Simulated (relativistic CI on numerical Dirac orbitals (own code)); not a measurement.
**Th⁴⁵⁺: computed level list**

Calculated at this level of theory: Dirac-Coulomb-Breit CI, KLI orbitals optimised for each configuration, QED by a radiative potential, unscaled Slater integrals (own radial code, finite nucleus).

Configuration list (outside the closed core [Ar] 3d10): 4s²4p⁶4d⁹, 4s²4p⁶4d⁸4f, 4s²4p⁵4d¹⁰, 4s²4p⁵4d⁹4f, 4s4p⁶4d¹⁰, 4s4p⁶4d⁹4f, 4s²4p⁶4d⁸5s, 4s²4p⁶4d⁷4f5s, 4s²4p⁶4d⁸5p, 4s²4p⁵4d⁹5s, 4s²4p⁶4d⁸5f, 4s²4p⁶4d⁷5s5p, 4p⁶4d¹⁰4f, 4s²4p⁵4d⁹5d, 4s4p⁶4d⁹5s, 4s²4p⁶4d⁸6p, 4p⁶4d¹⁰5p, 4p⁶4d⁹4f², 4p⁶4d⁸4f³, 4p⁵4d¹⁰4f², 4p⁵4d⁹4f³, 4p⁶4d⁸4f²5s, 4p⁶4d¹⁰5s, 4p⁵4d¹⁰4f5s, 4p⁶4d⁹5s², 4p⁶4d⁸4f5s², 4p⁵4d¹⁰5s², 4p⁵4d⁹4f5s². Double excitations out of closed p, d and f shells are left out; levels of such configurations are missing from the list, as are those of other unlisted configurations, and high levels can miss mixing partners. These lack a partner that the ground configuration has and come out too high: 4s²4p⁶4d⁸5p, 4s²4p⁵4d⁹5s, 4s²4p⁶4d⁸5f, 4s²4p⁵4d⁹5d, 4s²4p⁶4d⁸6p.

The lowest level is 4s²4p⁶4d⁹ ²D5/2, with 100 % of that term; Hund's rules for 4s²4p⁶4d⁹ give ²D with J = 5/2, in agreement.

| No. | Configuration | Term | J | E (eV) | % | Next component (%) | Lifetime (s) |
| --- | --- | --- | --- | --- | --- | --- | --- |
| 1 | 4s²4p⁶4d⁹ | ²D | 5/2 | 0.000 | 100 |  |  |
| 2 | 4s²4p⁶4d⁹ | ²D | 3/2 | 48.788 | 100 |  | 1.02e-06 |
| 3 | 4s²4p⁶4d⁸4f | ⁴F° | 5/2 | 268.836 | 28 | 28 ²F° | 1.20e-09 |
| 4 | 4s²4p⁶4d⁸4f | ⁴P° | 3/2 | 269.706 | 32 | 17 ⁴D° | 5.96e-10 |
| 5 | 4s²4p⁶4d⁸4f | ⁴F° | 7/2 | 271.161 | 44 | 16 ⁴D° | 5.71e-09 |
| 6 | 4s²4p⁶4d⁸4f | ²I° | 13/2 | 274.543 | 43 | 33 ⁴I° |  |
| 7 | 4s²4p⁶4d⁸4f | ⁴G° | 9/2 | 275.522 | 35 | 21 ⁴F° | 1.54e-04 |
| 8 | 4s²4p⁶4d⁸4f | ²F° | 5/2 | 275.536 | 37 | 20 ⁴D° | 9.97e-10 |
| 9 | 4s²4p⁶4d⁸4f | ⁴H° | 11/2 | 277.449 | 39 | 26 ²H° | 6.07e-03 |
| 10 | 4s²4p⁶4d⁸4f | ²G° | 7/2 | 280.027 | 32 | 23 ⁴F° | 2.07e-09 |
| 11 | 4s²4p⁶4d⁸4f | ²D° | 3/2 | 280.809 | 43 | 24 4s²4p⁵4d¹⁰ ²P° | 7.14e-11 |
| 12 | 4s²4p⁵4d¹⁰ | ²P° | 3/2 | 280.995 | 30 | 20 4s²4p⁶4d⁸4f ²P° | 3.13e-11 |
| 13 | 4s²4p⁶4d⁸4f | ²H° | 9/2 | 283.593 | 38 | 22 ²G° | 1.51e-04 |
| 14 | 4s²4p⁶4d⁸4f | ²P° | 1/2 | 284.615 | 48 | 46 ⁴D° | 1.50e-08 |
| 15 | 4s²4p⁶4d⁸4f | ⁴I° | 15/2 | 285.371 | 84 | 16 ²K° | 1.18e-04 |
| 16 | 4s²4p⁶4d⁸4f | ²P° | 1/2 | 285.656 | 49 | 27 ²S° | 8.93e-10 |
| 17 | 4s²4p⁶4d⁸4f | ²G° | 9/2 | 286.508 | 53 | 29 ⁴F° | 6.10e-06 |
| 18 | 4s²4p⁶4d⁸4f | ⁴H° | 13/2 | 288.256 | 70 | 27 ²I° | 9.55e-05 |
| 19 | 4s²4p⁶4d⁸4f | ²F° | 7/2 | 290.844 | 47 | 21 ²G° | 1.38e-09 |
| 20 | 4s²4p⁶4d⁸4f | ²H° | 11/2 | 291.546 | 46 | 45 ⁴G° | 4.45e-05 |
| 21 | 4s²4p⁶4d⁸4f | ²F° | 5/2 | 292.388 | 44 | 20 ⁴G° | 9.97e-09 |
| 22 | 4s²4p⁶4d⁸4f | ²G° | 9/2 | 296.500 | 44 | 36 ⁴F° | 3.25e-05 |
| 23 | 4s²4p⁶4d⁸4f | ⁴G° | 11/2 | 299.467 | 49 | 41 ²H° | 3.10e-05 |
| 24 | 4s²4p⁶4d⁸4f | ²D° | 5/2 | 299.942 | 40 | 30 ²F° | 4.21e-10 |
| 25 | 4s²4p⁶4d⁸4f | ²D° | 3/2 | 301.533 | 35 | 26 ⁴S° | 8.35e-12 |
| 26 | 4s²4p⁶4d⁸4f | ²P° | 3/2 | 301.744 | 30 | 19 ²D° | 5.22e-12 |
| 27 | 4s²4p⁶4d⁸4f | ⁴G° | 7/2 | 304.174 | 30 | 24 ²G° | 3.12e-12 |
| 28 | 4s²4p⁶4d⁸4f | ⁴F° | 5/2 | 305.226 | 24 | 23 ²F° | 2.82e-12 |
| 29 | 4s²4p⁶4d⁸4f | ²F° | 7/2 | 308.536 | 47 | 24 ⁴D° | 3.56e-10 |
| 30 | 4s²4p⁶4d⁸4f | ⁴F° | 3/2 | 314.989 | 77 | 14 ²D° | 2.07e-09 |
| 31 | 4s²4p⁶4d⁸4f | ⁴D° | 1/2 | 318.625 | 46 | 30 ⁴P° | 2.58e-09 |
| 32 | 4s²4p⁶4d⁸4f | ⁴F° | 5/2 | 319.231 | 37 | 28 ⁴G° | 1.73e-10 |
| 33 | 4s²4p⁶4d⁸4f | ⁴I° | 11/2 | 321.681 | 61 | 24 ²I° | 8.30e-07 |
| 34 | 4s²4p⁶4d⁸4f | ⁴D° | 3/2 | 321.813 | 37 | 29 ²P° | 1.11e-10 |
| 35 | 4s²4p⁶4d⁸4f | ⁴H° | 9/2 | 322.430 | 46 | 33 ²G° | 8.45e-07 |
| 36 | 4s²4p⁶4d⁸4f | ⁴H° | 7/2 | 323.183 | 33 | 23 ⁴G° | 1.39e-10 |
| 37 | 4s²4p⁶4d⁸4f | ²K° | 13/2 | 324.768 | 79 | 12 ²I° | 3.11e-06 |
| 38 | 4s²4p⁶4d⁸4f | ²G° | 9/2 | 326.974 | 33 | 23 ⁴I° | 1.53e-06 |
| 39 | 4s²4p⁶4d⁸4f | ²D° | 5/2 | 327.368 | 39 | 26 ⁴F° | 9.64e-10 |
| 40 | 4s²4p⁶4d⁸4f | ⁴D° | 1/2 | 328.625 | 59 | 26 ⁴P° | 4.62e-10 |
| 41 | 4s²4p⁶4d⁸4f | ²F° | 7/2 | 329.878 | 49 | 26 ²G° | 8.03e-11 |
| 42 | 4s²4p⁶4d⁸4f | ⁴F° | 9/2 | 332.061 | 45 | 35 ⁴G° | 1.26e-06 |
| 43 | 4s²4p⁶4d⁸4f | ⁴D° | 3/2 | 333.450 | 53 | 17 ²D° | 8.94e-11 |
| 44 | 4s²4p⁶4d⁸4f | ²P° | 1/2 | 333.768 | 35 | 33 ²S° | 1.19e-10 |
| 45 | 4s²4p⁶4d⁸4f | ⁴I° | 13/2 | 334.373 | 55 | 30 ²I° | 7.48e-07 |

Energies count from the lowest computed level; ° marks odd parity; lifetimes are radiative, by E1, M1, E2, M2, E3 decay to levels of this space only; some are left blank where a channel outside the calculation adds to the decay or the decay crosses a small, uncertain gap.

The mean weight of the leading LS term, summed over parents, in these 45 levels is 47 %, and that of the leading jj configuration (from the same eigenvectors) 89 %, so jj coupling describes them better and the LS labels are nominal.

At this charge energies of transitions that change n are usually good to better than 1 %, and those within a shell (Δn = 0) to a few per cent.

LS names give the leading component of a level, which can be under half, so a name can repeat, a term be missing and a line seem to break the LS rules.

Cost: the calculation behind this took 8.2 s of wall time on one thread of Arm Neoverse V1. The host was shared with other jobs, which can slow a run.
